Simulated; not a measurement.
Relaxation of Ga(Me)2(NH2) (multiplicity 1). Method: PBE0/def2-TZVP, unrestricted as run.

Input:
```yaml
crystal:
  periodic: [false, false, false]
  atoms:
    - { symbol: Ga, position_ang: [0.1216, -0.0202, 0.0748] }
    - { symbol: C, position_ang: [-1.4036, -1.398, -0.0403] }
    - { symbol: H, position_ang: [-1.0597, -2.3342, -0.4626] }
    - { symbol: H, position_ang: [-2.2135, -1.0413, -0.7081] }
    - { symbol: H, position_ang: [-1.8001, -1.6004, 0.9186] }
    - { symbol: C, position_ang: [0.2446, 1.7616, -0.8435] }
    - { symbol: H, position_ang: [0.8843, 1.6979, -1.7281] }
    - { symbol: H, position_ang: [0.6029, 2.5329, -0.1958] }
    - { symbol: H, position_ang: [-0.738, 2.0551, -1.2629] }
    - { symbol: N, position_ang: [1.4487, -0.4335, 1.2457] }
    - { symbol: H, position_ang: [2.2348, 0.142, 1.3889] }
    - { symbol: H, position_ang: [1.6779, -1.3619, 1.6134] }
basis:
  gaussian: { orbitals: def2-TZVP }
hamiltonian:
  xc: pbe0
magnetization:
  spin_polarized: true
  initial_magnetization: 0
relax:
  f_tol: 0.004
  max_steps: 150
  escape_saddle: false
```

Output:

```
[...]
the calculation of the forces begins
reference -56063.55427659 eV, -2060.2976184228 hartree; 29, 29 occupied and 160, 160 virtual orbitals, 1280 factors
relax step  23: F+E_penalty+E_count = -56063.55424355 eV  Δ(F+E_penalty+E_count) = -7.188e-5 eV  max|allowed force component| = 9.889e-4 eV/Å  Δτ_max = 0.0098 Å  (33 SCF iters, accepted)
these checks for a lower state are left out or cut short: starts, cluster_reference, orbital_swaps, neighbouring_geometries, increment
integrals: 0.11 GiB planned
1280 factors; their error is unknown
mean field: 1.34 GiB planned
mean field -56063.55433399 eV, -2060.2976205321 hartree, gradient 1.3e-5 eV, S^2 0.000000; 0 other end points of the search recorded, 0 dependent functions left out
the calculation of the forces begins
reference -56063.55436702 eV, -2060.2976217460 hartree; 29, 29 occupied and 160, 160 virtual orbitals, 1280 factors
relax step  24: F+E_penalty+E_count = -56063.55433399 eV  Δ(F+E_penalty+E_count) = -9.044e-5 eV  max|allowed force component| = 3.838e-3 eV/Å  Δτ_max = 0.0304 Å  (32 SCF iters, accepted)
these checks for a lower state are left out or cut short: starts, cluster_reference, orbital_swaps, neighbouring_geometries, increment
integrals: 0.11 GiB planned
1280 factors; their error is unknown
mean field: 1.33 GiB planned
mean field -56063.55119830 eV, -2060.2975052975 hartree, gradient 1.3e-5 eV, S^2 0.000000; 0 other end points of the search recorded, 0 dependent functions left out
the calculation of the forces begins
reference -56063.55123139 eV, -2060.2975065136 hartree; 29, 29 occupied and 160, 160 virtual orbitals, 1280 factors
relax step  25: F+E_penalty+E_count = -56063.55119830 eV  Δ(F+E_penalty+E_count) = +3.136e-3 eV  max|allowed force component| = 2.547e-1 eV/Å  Δτ_max = 0.1352 Å  (31 SCF iters, rejected (line search))
these checks for a lower state are left out or cut short: starts, cluster_reference, orbital_swaps, neighbouring_geometries, increment
integrals: 0.11 GiB planned
1280 factors; their error is unknown
mean field: 1.34 GiB planned
mean field -56063.55437731 eV, -2060.2976221240 hartree, gradient 1.3e-5 eV, S^2 0.000000; 0 other end points of the search recorded, 0 dependent functions left out
the calculation of the forces begins
reference -56063.55441034 eV, -2060.2976233378 hartree; 29, 29 occupied and 160, 160 virtual orbitals, 1280 factors
relax step  26: F+E_penalty+E_count = -56063.55437731 eV  Δ(F+E_penalty+E_count) = -4.332e-5 eV  max|allowed force component| = 4.018e-3 eV/Å  Δτ_max = 0.0157 Å  (32 SCF iters, accepted)
these checks for a lower state are left out or cut short: starts, cluster_reference, orbital_swaps, neighbouring_geometries, increment
integrals: 0.11 GiB planned
1280 factors; their error is unknown
mean field: 1.34 GiB planned
mean field evaluation 192: about -56063.3195 eV, gradient 2.9e0 eV
mean field -56063.55367687 eV, -2060.2975963832 hartree, gradient 1.7e-5 eV, S^2 0.000000; 0 other end points of the search recorded, 0 dependent functions left out
the calculation of the forces begins
reference -56063.55370993 eV, -2060.2975975985 hartree; 29, 29 occupied and 160, 160 virtual orbitals, 1280 factors
relax step  27: F+E_penalty+E_count = -56063.55367687 eV  Δ(F+E_penalty+E_count) = +7.004e-4 eV  max|allowed force component| = 1.312e-1 eV/Å  Δτ_max = 0.0984 Å  (31 SCF iters, rejected (line search))
these checks for a lower state are left out or cut short: starts, cluster_reference, orbital_swaps, neighbouring_geometries, increment
integrals: 0.11 GiB planned
1280 factors; their error is unknown
mean field: 1.34 GiB planned
mean field -56063.55443496 eV, -2060.2976242426 hartree, gradient 1.3e-5 eV, S^2 0.000000; 0 other end points of the search recorded, 0 dependent functions left out
the calculation of the forces begins
reference -56063.55446798 eV, -2060.2976254563 hartree; 29, 29 occupied and 160, 160 virtual orbitals, 1280 factors
relax step  28: F+E_penalty+E_count = -56063.55443496 eV  Δ(F+E_penalty+E_count) = -5.765e-5 eV  max|allowed force component| = 5.754e-3 eV/Å  Δτ_max = 0.0207 Å  (32 SCF iters, accepted)
these checks for a lower state are left out or cut short: starts, cluster_reference, orbital_swaps, neighbouring_geometries, increment
integrals: 0.11 GiB planned
1280 factors; their error is unknown
mean field: 1.34 GiB planned
mean field -56063.55433864 eV, -2060.2976207030 hartree, gradient 1.4e-5 eV, S^2 0.000000; 0 other end points of the search recorded, 0 dependent functions left out
the calculation of the forces begins
reference -56063.55437169 eV, -2060.2976219176 hartree; 29, 29 occupied and 160, 160 virtual orbitals, 1280 factors
relax step  29: F+E_penalty+E_count = -56063.55433864 eV  Δ(F+E_penalty+E_count) = +9.632e-5 eV  max|allowed force component| = 3.190e-2 eV/Å  Δτ_max = 0.0488 Å  (31 SCF iters, rejected (line search))
these checks for a lower state are left out or cut short: starts, cluster_reference, orbital_swaps, neighbouring_geometries, increment
integrals: 0.11 GiB planned
1280 factors; their error is unknown
mean field: 1.34 GiB planned
mean field -56063.55450955 eV, -2060.2976269840 hartree, gradient 1.4e-5 eV, S^2 0.000000; 0 other end points of the search recorded, 0 dependent functions left out
the calculation of the forces begins
reference -56063.55454258 eV, -2060.2976281977 hartree; 29, 29 occupied and 160, 160 virtual orbitals, 1280 factors
relax step  30: F+E_penalty+E_count = -56063.55450955 eV  Δ(F+E_penalty+E_count) = -7.460e-5 eV  max|allowed force component| = 7.285e-3 eV/Å  Δτ_max = 0.0233 Å  (33 SCF iters, accepted)
these checks for a lower state are left out or cut short: starts, cluster_reference, orbital_swaps, neighbouring_geometries, increment
integrals: 0.11 GiB planned
1280 factors; their error is unknown
mean field: 1.34 GiB planned
mean field evaluation 224: about -56063.5545 eV, gradient 2.1e-3 eV
mean field -56063.55448454 eV, -2060.2976260646 hartree, gradient 1.4e-5 eV, S^2 0.000000; 0 other end points of the search recorded, 0 dependent functions left out
the calculation of the forces begins
reference -56063.55451758 eV, -2060.2976272788 hartree; 29, 29 occupied and 160, 160 virtual orbitals, 1280 factors
relax step  31: F+E_penalty+E_count = -56063.55448454 eV  Δ(F+E_penalty+E_count) = +2.502e-5 eV  max|allowed force component| = 2.460e-2 eV/Å  Δτ_max = 0.0247 Å  (32 SCF iters, rejected (line search))
these checks for a lower state are left out or cut short: starts, cluster_reference, orbital_swaps, neighbouring_geometries, increment
integrals: 0.11 GiB planned
1280 factors; their error is unknown
mean field: 1.34 GiB planned
mean field -56063.55455687 eV, -2060.2976287227 hartree, gradient 1.4e-5 eV, S^2 0.000000; 0 other end points of the search recorded, 0 dependent functions left out
the calculation of the forces begins
reference -56063.55458989 eV, -2060.2976299364 hartree; 29, 29 occupied and 160, 160 virtual orbitals, 1280 factors
relax step  32: F+E_penalty+E_count = -56063.55455687 eV  Δ(F+E_penalty+E_count) = -4.731e-5 eV  max|allowed force component| = 2.898e-3 eV/Å  Δτ_max = 0.0121 Å  (33 SCF iters, accepted)
integrals: 0.11 GiB planned
1280 factors; their error is unknown
mean field: 1.34 GiB planned
mean field -56063.55455687 eV, -2060.2976287227 hartree, gradient 2.8e-5 eV, S^2 0.000000; 1 other end points of the search recorded, 0 dependent functions left out
the calculation of the forces begins
reference -56063.55458989 eV, -2060.2976299364 hartree; 29, 29 occupied and 160, 160 virtual orbitals, 1280 factors
Total energy: -56063.55458989 eV, -2060.2976299364 hartree
Atom 0 at     0.091171    -0.019875     0.083835 Å, force    -0.000530     0.000554     0.001706 eV/Å
Atom 1 at    -1.308688    -1.386437    -0.142158 Å, force     0.000218     0.001462     0.001199 eV/Å
Atom 2 at    -0.886126    -2.291934    -0.585429 Å, force     0.000372    -0.000311    -0.001757 eV/Å
Atom 3 at    -2.117516    -1.039842    -0.787078 Å, force    -0.000770     0.000331     0.000214 eV/Å
Atom 4 at    -1.734674    -1.665129     0.824615 Å, force     0.000217    -0.001194     0.000670 eV/Å
Atom 5 at     0.218015     1.702433    -0.859583 Å, force     0.000873    -0.002898    -0.000963 eV/Å
Atom 6 at     0.273600     1.545549    -1.939805 Å, force     0.000024     0.000017    -0.002293 eV/Å
Atom 7 at     1.096049     2.271307    -0.549842 Å, force     0.001985     0.000964     0.000632 eV/Å
Atom 8 at    -0.670071     2.310300    -0.668671 Å, force    -0.001474     0.000519     0.000764 eV/Å
Atom 9 at     1.406052    -0.397426     1.292915 Å, force    -0.000481    -0.000442     0.000402 eV/Å
Atom 10 at     2.180678     0.212378     1.492790 Å, force    -0.000850     0.000988     0.001182 eV/Å
Atom 11 at     1.451409    -1.241323     1.838510 Å, force     0.000418     0.000011    -0.001755 eV/Å
Dipole moment:     0.048946    -0.017589     0.043321 e Å
```

Vibrations at the relaxed geometry, end of the output:

```
Atom 4 at    -1.734674    -1.665129     0.824615 Å, force     0.000215    -0.001185     0.000672 eV/Å
Atom 5 at     0.218016     1.702433    -0.859583 Å, force     0.000909    -0.002878    -0.000952 eV/Å
Atom 6 at     0.273600     1.545549    -1.939805 Å, force     0.000026     0.000013    -0.002289 eV/Å
Atom 7 at     1.096049     2.271307    -0.549842 Å, force     0.001947     0.000981     0.000615 eV/Å
Atom 8 at    -0.670071     2.310300    -0.668671 Å, force    -0.001482     0.000515     0.000752 eV/Å
Atom 9 at     1.406052    -0.397426     1.292915 Å, force    -0.000490    -0.000481     0.000370 eV/Å
Atom 10 at     2.180678     0.212378     1.492790 Å, force    -0.000854     0.001030     0.001159 eV/Å
Atom 11 at     1.451409    -1.241323     1.838510 Å, force     0.000408    -0.000000    -0.001751 eV/Å
Dipole moment:     0.048949    -0.017590     0.043324 e Å
Vibrations: -48.31 46.33 144.39 155.37 167.91 281.66 421.12 543.24 593.70 647.07 664.05 688.35 727.95 757.39 768.59 1225.30 1227.34 1449.69 1451.12 1451.54 1454.14 1564.48 3050.22 3051.84 3127.67 3129.94 3145.39 3146.05 3611.96 3715.86 cm⁻¹, zero-point energy 2.629064 eV
```

Outcome: the intended bonds are there, in a shape that is trigonal planar; probably a shallow saddle point (48i cm⁻¹; another run reaches a lower structure with the same bonds). Following the imaginary modes down leads 0.12 kcal/mol lower, to a minimum (same bonds, trigonal planar; C2v). No other multiplicity that converged ends lower. <S²> = 0.00. Bonds are judged by distance (1.2 times the sum of covalent radii, 1.32 for bridging hydrogen, 1.5 where pieces are held stiffly; atoms across a flat four-ring of two O, N, S or halogen bridges, and doubly bridged s-block atoms, are not joined).
